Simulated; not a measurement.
Calculated with an electronic-structure code (gas phase, PBE0-D4/def2-TZVP geometries, no zero-point term in ΔE). CCSD(T)/CBS adds triple-zeta CCSD(T) − MP2 to the extrapolated MP2 energy (def2 sets, frozen cores). Functionals use def2-TZVPP. For Se outer-core shells are correlated without core-valence functions, which leaves a few kJ/mol of doubt a bond. Scalar relativity is left out up to krypton. Each species was taken in one conformer, which may not be the lowest.

Reaction (formal exchange of groups at the Se–Si bond): `CO[SiH](C)[SeH]` + `N[SiH2]C=O` → `N[SiH2]C(=O)[SeH]` + `CO[SiH2]C`

| level | ΔE (kcal/mol) |
| --- | --- |
| PBE-D4 | 10.2 |
| r2SCAN-D4 | 10.9 |
| PBE0 | 13.2 |
| MP2/CBS(def2) | 14.8 |

Problem. What does CCSD(T)/CBS give? (Estimate.)

Solution. The program gave: +14.7 kcal/mol. The listed levels differ from it by -4.5, -3.8, -1.5, 0.1 kcal/mol.

Largest T1 diagnostic among the species: 0.014.

In def2-TZVPP, CCSD(T) changes the Hartree–Fock value by −3.8 kcal/mol (the triples alone add −1.4 kcal/mol) and MP2 changes it by −3.8 kcal/mol. From PBE to PBE0 (25 % exact exchange), in def2-TZVPP and without D4, ΔE moves by +3.2 kcal/mol.

CCSD(T)/CBS has its own doubt, a few kJ/mol and more with outer-core shells, so smaller differences from it don't rank the levels.

Wall-clock times of runs on species here (9 to 13 atoms): PBE-D4/def2-TZVPP single point (4 runs), 2 to 2.8 s each on 2 to 4 threads, plus one NVIDIA H100 GPU for one of the runs; PBE0-D4/def2-TZVP vibrational analysis (2 runs), 1.8 to 1.9 min each on 2 to 4 threads. They ran on various AMD EPYC, Arm Neoverse and Intel Xeon processors. The hosts and some GPUs were shared with other jobs. The program was a development build.
